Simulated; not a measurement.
Molecule: C$_{4}$H$_{11}$N, charge 0, multiplicity 1. SMILES: CCNCC

Atoms: C1, C2, N3, C4, C5, H6, H7, H8, H9, H10, H11, H12, H13, H14, H15, H16. Bonds: C1-C2, C1-H6, C1-H7, C1-H8, C2-N3, C2-H9, C2-H10, N3-C4, N3-H11, C4-C5, C4-H12, C4-H13, C5-H14, C5-H15, C5-H16.

Optimised bond lengths (Å) and angles (degrees) at several levels: HF/def2-TZVP with the program; PBE/def2-TZVP with the program; wB97X-V/def2-TZVP with the program.

| coordinate | HF/def2-TZVP | PBE/def2-TZVP | wB97X-V/def2-TZVP |
|---|---|---|---|
| C1-C2 | 1.519 | 1.523 | 1.521 |
| C1-H6 | 1.084 | 1.099 | 1.093 |
| C1-H7 | 1.086 | 1.102 | 1.096 |
| C2-N3 | 1.448 | 1.462 | 1.458 |
| C2-H9 | 1.094 | 1.115 | 1.106 |
| C2-H10 | 1.084 | 1.102 | 1.095 |
| N3-C4 | 1.451 | 1.465 | 1.460 |
| N3-H11 | 0.998 | 1.022 | 1.014 |
| C2-C1-H6 | 110.7 | 110.7 | 110.4 |
| C2-C1-H7 | 111.1 | 111.1 | 110.9 |
